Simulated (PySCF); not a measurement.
Species: (H2Al-mu-TeMe)2, C2H10Al2Te2.
Structure used (PBE0-D3(BJ)/def2-SVP), in Å, numbered top down from 1:
```
atom  x, y, z in Å
Al1   -1.5227    1.5813    0.0343
H2    -3.0055    2.0152   -0.3356
H3    -0.4136    2.4781    0.7524
Te4   -1.6687   -0.6979    1.4842
C5     0.3960   -0.6156    2.1475
Al6   -1.0687   -1.6573   -0.9703
H7     0.2800   -2.4925   -0.7917
H8    -2.4225   -2.1592   -1.6339
Te9   -0.3558    0.6347   -2.2129
C10    1.6520    0.6680   -1.3904
H11    0.7604    0.4140    2.0467
H12    0.4164   -0.9252    3.1993
H13    0.9919   -1.3053    1.5370
H14    1.6833    1.3863   -0.5620
H15    1.9119   -0.3405   -1.0462
H16    2.3312    0.9819   -2.1920
```

The closed-shell ground state was solved at several levels (PySCF, density fitting, gas phase). Atoms past krypton carry effective core potentials; spin–orbit coupling is left out.

```csv
level,basis functions,HOMO (eV),LUMO (eV),gap (eV),dipole (D)
PBE0/def2-SVPD,238,-7.06,-1.16,5.90,2.71
"B3LYP/pcSseg-1 (pcSseg-2 on Al, def2-TZVP on Te)",270,-6.86,-1.31,5.55,2.60
"PBE0/pcSseg-1 (pcSseg-2 on Al, def2-TZVP on Te)",270,-7.07,-1.14,5.93,2.72
```

Task: What might PBE/pcSseg-1 (pcSseg-2 on Al, def2-TZVP on Te) (270 basis functions) give for the same quantities?

Result: HOMO -6.05 eV, LUMO -1.93 eV, gap 4.12 eV, dipole 2.65 D.

Task: Over all these levels, which gives the widest orbital gap and which the narrowest?

Result: PBE0/pcSseg-1 (pcSseg-2 on Al, def2-TZVP on Te) (global hybrid, 25 % exact exchange) has the widest, 5.93 eV, and PBE/pcSseg-1 (pcSseg-2 on Al, def2-TZVP on Te) (GGA) the narrowest, 4.12 eV. The two share the basis. From the narrowest to the widest the HOMO moves by -1.02 eV and the LUMO by +0.79 eV.

Task: In the pcSseg-1 (pcSseg-2 on Al, def2-TZVP on Te) basis, how does the gap go with the fixed share of exact exchange?

Result: PBE (0 %) 4.12 eV; B3LYP (20 %) 5.55 eV; PBE0 (25 %) 5.93 eV. Each rise in the share widens the gap here.

Task: How far do the dipole and the HOMO energy spread over the levels?

Result: The dipole runs from 2.60 to 2.72 D (mean 2.67 D) and the HOMO from -7.07 to -6.05 eV.

One conformer stands for the species.

Run times: 4 timed runs behind this (inputs of 16 atoms) took 92 s to 6.7 min of wall time each, on one thread of Arm Neoverse N1. Of these: TDDFT PBE0/def2-SVPD, 6.7 min. The hosts were shared, so the times are rough.
